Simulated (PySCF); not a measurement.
Identify the unknown among the candidates.

All candidates are C3H10N2Si.

| technique | computed result |
| --- | --- |
| Polarisability | 77.0 au [CAM-B3LYP/def2-SVPD] |
| UV, first state | lowest singlet excitation: 5.47 eV (227 nm, f = 0.013) [TDDFT CAM-B3LYP/def2-SVPD] |
| Triplet | lowest triplet excitation (Tamm–Dancoff): 5.20 eV [TDA CAM-B3LYP/def2-SVPD] |
| 13C NMR | chemical shifts (computed TMS as zero) by class: 48.6 (1 C), 48.1 (1 C), 31.9 (1 C) ppm [GIAO PBE0/pcSseg-1] |
| Rotational structure | rotational constants A, B, C: 4.848, 2.244, 2.025 GHz [GFN2-xTB] |
| 1H NMR | chemical shifts (computed TMS as zero) by class: 3.93 (3 H), 3.29 (1 H), 2.94 (1 H), 2.73 (1 H), 2.71 (1 H), 2.67 (1 H), 1.89 (1 H), 1.82 (1 H) ppm [GIAO PBE0/pcSseg-1] |

The electronic properties come from PySCF, for the isolated species, density fitting. Levels stand in brackets. Geometry: GFN2-xTB, one conformer, isolated molecule. Each NMR value is the plain mean over a class of atoms that symmetry, rotation or inversion makes alike.

Question: Which candidate is it?
A. `C=N[SiH2]CNC`
B. `[SiH3]N1CCCN1`
C. `CN1CCN[SiH2]1`
D. `C=N[Si@@H](C)NC`
E. `[SiH3][C@H]1CCNN1`

Answer: E. It is `[SiH3][C@H]1CCNN1`. Numbering: `[SiH3:1][C@H:2]1[CH2:3][CH2:4][NH:5][NH:6]1`. Its formula, C3H10N2Si, gives 1 degree of unsaturation: 1 ring and 0 π bonds in the structure found. 3 carbons fall into 3 classes; from least to most shielded: ring sp3 carbon bound to nitrogen [C4] (48.6 ppm), ring sp3 carbon bound to nitrogen [C2] (48.1 ppm), ring CH2 carbon [C3] (31.9 ppm). Hydrogen classes from least to most shielded: 3 H on an SiH3 silicon, Si1 (3.93 ppm), 1 H on an sp3 carbon bound to nitrogen, C4 (3.29 ppm), 1 H on an sp3 carbon bound to nitrogen, C2 (2.94 ppm), 1 H on an sp3 carbon bound to nitrogen, C4 (2.73 ppm), 1 H on a hydrazine nitrogen, N5 (2.71 ppm), 1 H on a hydrazine nitrogen, N6 (2.67 ppm), 1 H on a ring CH2 carbon, C3 (1.89 ppm), 1 H on a ring CH2 carbon, C3 (1.82 ppm). The optimised geometry has point group C1 and is an asymmetric top.

The others, at the same levels:
- `C=N[SiH2]CNC` fails: its computed 13C shifts are 173.4 (1 C), 44.2 (1 C), 42.2 (1 C) ppm, 1H shifts are 8.82 (1 H), 8.72 (1 H), 5.07 (2 H), 2.59 (3 H), 2.32 (2 H), -0.47 (1 H) ppm and smallest rotational constant is 1.239 GHz (against 2.025 GHz).
- `[SiH3]N1CCCN1` fails: its computed 1H shifts are 4.67 (3 H), 3.03 (2 H), 2.96 (2 H), 2.66 (1 H), 1.83 (2 H) ppm, rotational constant A is 5.337 GHz (against 4.848 GHz) and smallest rotational constant is 1.914 GHz (against 2.025 GHz).
- `C=N[Si@@H](C)NC` fails: its computed 13C shifts are 170.4 (1 C), 29.4 (1 C), 0.8 (1 C) ppm, 1H shifts are 8.76 (1 H), 8.54 (1 H), 5.25 (1 H), 2.79 (3 H), 0.17 (1 H), 0.08 (3 H) ppm and rotational constant A is 4.476 GHz (against 4.848 GHz).
- `CN1CCN[SiH2]1` fails: its computed 13C shifts are 56.2 (1 C), 48.6 (1 C), 36.0 (1 C) ppm, 1H shifts are 5.14 (2 H), 3.48 (2 H), 2.92 (2 H), 2.74 (3 H), -0.15 (1 H) ppm and rotational constant A is 4.440 GHz (against 4.848 GHz).

Each candidate is one conformer, not necessarily the lowest. Dipoles, sizes and rotational constants follow the conformer. The torsions of the flexible species, by atom-mapped SMILES:
- `[CH2:1]=[N:2][SiH2:3][CH2:4][NH:5][CH3:6]`: C1–N2–Si3–C4 -118°, N2–Si3–C4–N5 67°, Si3–C4–N5–C6 178°
- `[CH2:1]=[N:2][Si@@H:3]([CH3:4])[NH:5][CH3:6]`: C1–N2–Si3–C4 106°, N2–Si3–N5–C6 -168°

The conformers of `[SiH3][C@H]1CCNN1`, `[SiH3]N1CCCN1` and `CN1CCN[SiH2]1` aren't listed.

Wall times with 16 atoms in the input: PBE0/pcSseg-1 NMR shielding (5 runs), 23 to 66 s each; TDDFT CAM-B3LYP/def2-SVPD, 36 s; TDDFT B3LYP/def2-SVPD (2 runs), 29 to 56 s each; TDDFT PBE0/def2-SVPD, 96 s. They ran on one thread of various Arm Neoverse processors (where recorded). This isn't a like-for-like benchmark. Some hosts were shared, so the times are rough.
